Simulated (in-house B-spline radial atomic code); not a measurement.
Configurations of neutral dubnium, with energies counted from [Rn] 5f14 6d3 7s2. Level of theory: Dirac-Hartree-Fock, average of configuration, Fermi nucleus of rms radius 5.95995 fm; calculated with a B-spline radial code for spherical atoms. Energies include first-order Breit, QED and recoil terms.

Occupations are held fixed; configurations that lie above the ionisation limit could autoionise.

```csv
configuration,E - E(ref) (eV),highest orbital,its <r> (bohr)
[Rn] 5f14 6d2 6f1 7s2,4.5734,6f5/2,17.92
[Rn] 5f14 6d2 7s2 9p1,4.5873,9p3/2,24.4
[Rn] 5f14 5g1 6d3 7s1,7.0335,5g7/2,27.5
[Rn] 5f13 6d3 7s2 7p1,23.544,7p3/2,5.04
[Rn] 5f13 6d3 7s2 8p1,26.254,8p3/2,13.31
[Xe] 4f14 5d10 5f14 6s2 6p5 6d3 7s2 8f1,44.815,8f5/2,47.82
```

Q: Order these further configurations by energy, lowest first.
A. [Rn] 5f13 6d3 7s2 10s1
B. [Rn] 5f14 6d2 7s2 10s1
C. [Rn] 5f14 6d3 7s1 10p1
D. [Rn] 5f14 5g1 6d2 7s2
E. [Xe] 4f14 5d10 5f14 6s2 6p5 6d3 7s2 11s1

A: B (4.7403 eV), D (4.8812 eV), C (7.0526 eV), A (27.096 eV), E (44.736 eV).

Q: How far above the reference does [Rn] 5f14 6d2 7s2 9f1 lie?

A: 5.1471 eV; its least bound orbital is 9f5/2 with <r> = 67.28 bohr.

Run times: 13 timed runs behind this took 2.3 to 10 s of wall time each (median 7.2 s), on one thread (processor not recorded).
